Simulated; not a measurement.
Born–Oppenheimer molecular dynamics of BF2H3O (7 atoms, charge 0, multiplicity 1). It starts at the highest image of a converged band. Of that band: Neighbouring images differ by up to 1.9 eV, so the band resolves the path poorly. A vibrational analysis at the climbing image gives one clearly imaginary mode, 1465i cm⁻¹: a first-order saddle point.

Computed with RKS PBE0-D4/6-31G* in the program.

* ensemble: NVE (velocity Verlet)
* time step: 0.5 fs
* steps asked: 200
* starting velocities drawn for: 100 K
* seed: 10528

First frame:

```xyz
7
Properties=species:S:1:pos:R:3
B 0.012 0.176 0.133
O 0.018 0.029 1.672
H -0.881 -0.198 1.961
F 1.126 -0.292 -0.432
F -1.182 -0.159 -0.393
H 0.092 1.549 0.203
H 0.027 1.174 1.180
```

What does the run give?

All steps were run.

```yaml
steps_done: 200
time_covered: 100 fs
mean_temperature_over_the_second_half: 1067 K
spread_of_the_potential_energy_over_the_second_half: 9.4 meV per atom
mean_potential_energy_of_the_second_half_above_the_start: -89.4 meV per atom
```

The conserved energy stayed within 0.23 meV per atom of its start (net change -0.047 meV per atom), so the integration is sound. The kinetic energy rose, since the run started high on the potential surface and went downhill. It ends in pieces (BF2H + H2O), so much of that is their flight and rotation, not heat. A run of 0.1 ps of so small a system gives no equilibrium averages. The orbitals stay closed-shell, which can raise the energy where a bond breaks towards radicals; this wasn't checked here.

What happens to the structure?

Between its relaxed ends the band would form B1–H6, O2–H7 and break H6–H7. These pairs go: B1–H6 1.38 → 1.15 Å, O2–H7 1.25 → 0.95 Å, H6–H7 1.05 → 4.34 Å. In the last frame they stand as after the step (other bonds may differ from the relaxed reactants and products). Also parted: B1–O2 1.55 → 3.97 Å. It ends as BF2H + H2O. Pairs count as bonded within 1.25 times the sum of covalent radii (0.12 Å more for H–H). Another seed would give other details.

How do temperature and energy run in time?


| time (fs) | T (K) | potential energy less start (eV) | conserved less start (meV/atom) |
| --- | --- | --- | --- |
| 0 | 100 | 0.000 | 0.00 |
| 8 | 205 | -0.068 | 0.05 |
| 16 | 1336 | -0.800 | -0.21 |
| 24 | 1636 | -0.994 | -0.13 |
| 32 | 1223 | -0.725 | 0.07 |
| 40 | 1151 | -0.679 | 0.08 |
| 48 | 1278 | -0.762 | -0.13 |
| 56 | 1122 | -0.662 | -0.16 |
| 64 | 1171 | -0.693 | -0.05 |
| 72 | 977 | -0.567 | 0.01 |
| 80 | 1090 | -0.640 | -0.06 |
| 88 | 995 | -0.579 | -0.04 |
| 96 | 943 | -0.546 | -0.08 |

The run took 5 min on 1 thread of Arm Neoverse V2 (shared host), peak memory 0.11 GiB.
